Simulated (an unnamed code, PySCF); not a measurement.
Reaction R1 → 4 P1, each structure at its B3LYP-D3(BJ)/def2-SVP stationary point, reached from a drawn start (curvature not checked).
R1: F16Ti4 (SMILES [F][Ti]1([F])([F])<-[F][Ti]([F])([F])([F])<-[F][Ti]([F])([F])([F])<-[F][Ti]([F])([F])([F])<-[F]1), charge 0, multiplicity 1.
P1, F4Ti (SMILES [F][Ti]([F])([F])[F]) (charge 0, multiplicity 1):
| atom | x (Å) | y (Å) | z (Å) |
|---|---|---|---|
| F | 1.6851 | -0.3864 | -0.1427 |
| Ti | 0.0000 | 0.0000 | 0.0000 |
| F | -0.2400 | 1.6807 | -0.3560 |
| F | -0.5341 | -0.3306 | 1.6169 |
| F | -0.9109 | -0.9637 | -1.1183 |

P less R. No zero-point or thermal terms; no spin–orbit coupling. One arrangement of each flexible species, with no search for the lowest.

Programs: unnamed code (Gaussian orbitals); PySCF for the D3/D4 terms. Each number belongs to the level named beside it.

Problem. What is the computed reaction energy (PBE0-D3(BJ)/def2-TZVPP)?

Solution. -66 kJ/mol

Problem. What reaction energy does r2SCAN-D3(BJ)/def2-TZVPP give?

Solution. -24 kJ/mol

Problem. What is the computed reaction energy (B3LYP-D3(BJ)/def2-TZVPP)?

Solution. -44 kJ/mol

The unnamed code is an electronic-structure program.
